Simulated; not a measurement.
Input (r2SCAN/def2-TZVP):

Input:
```yaml
crystal:
  periodic: [false, false, false]
  atoms:
    - {symbol: Yb, position_ang: [0.00000000, 0.00000000, 0.00000000]}
basis:
  gaussian:
    orbitals: def2-TZVP
hamiltonian:
  xc: {name: r2SCAN}
scf: {lower_state_search: full}
```

End of the output:

```
Functional definition: r2SCAN
integrals: 0.04 GiB planned
733 factors; their error is unknown
mean field: 0.30 GiB planned
mean field evaluation 1: about -31018.1095 eV, gradient 7.5e2 eV
mean field evaluation 2: about -30415.8694 eV, gradient 1.8e3 eV
mean field evaluation 4: about -31461.2119 eV, gradient 3.8e2 eV
mean field evaluation 8: about -31531.5568 eV, gradient 1.8e0 eV
mean field evaluation 16: about -31531.5571 eV, gradient 1.5e-4 eV
mean field evaluation 32: about -31309.5177 eV, gradient 5.4e2 eV
mean field evaluation 64: about -31422.2155 eV, gradient 1.7e2 eV
mean field evaluation 96: about -31531.0470 eV, gradient 3.7e1 eV
mean field -31531.55705430 eV, -1158.7633488884 hartree, gradient 8.3e-6 eV, S^2 0.000000; 4 other end points of the search recorded, 0 dependent functions left out
reference -31531.55706387 eV, -1158.7633492403 hartree; 21, 21 occupied and 75, 75 virtual orbitals, 733 factors
Total energy: -31531.55706387 eV, -1158.7633492403 hartree
```
